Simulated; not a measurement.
Calculated with an electronic-structure code (gas phase, PBE0-D4/def2-TZVP geometries, no zero-point term in ΔE). CCSD(T)/CBS adds triple-zeta CCSD(T) − MP2 to the extrapolated MP2 energy (def2 sets, frozen cores). DFT in def2-TZVPP. One conformer a species, not always the lowest.

`C[SiH2][SiH]1[CH2][AlH]1` + ethanol → `CCO[SiH2]C` + `[CH2]1[AlH][SiH2]1`  (cleavage of the Si–Si bond)

CCSD(T)/CBS gives -19.1 kcal/mol.

Problem. Another level gave -13.8 kcal/mol. Which?
A. PBE-D4/def2-TZVPP
B. CCSD(T)/def2-TZVPP
C. SCS-MP2/def2-TZVPP
D. r2SCAN-D4/def2-TZVPP

Solution. A. PBE-D4 -13.8, SCS-MP2/def2-TZVPP -21.4, CCSD(T)/def2-TZVPP -19.2, r2SCAN-D4 -18.1 kcal/mol.

Largest T1 diagnostic among the species: 0.013.

In def2-TZVPP, CCSD(T) changes the Hartree–Fock value by +6.2 kcal/mol (the triples alone add +1.0 kcal/mol) and MP2 changes it by +5.3 kcal/mol. From PBE to PBE0 (25 % exact exchange), in def2-TZVPP and without D4, ΔE moves by −1.6 kcal/mol.

CCSD(T)/CBS has its own doubt, a few kJ/mol and more with outer-core shells, so smaller differences from it don't rank the levels.

Wall-clock times of runs on species here: PBE0-D4/def2-TZVP vibrational analysis (2 runs), 63 to 74 s each. They ran on 2 threads of Arm Neoverse V1 (where recorded). Some shared hosts; development build.
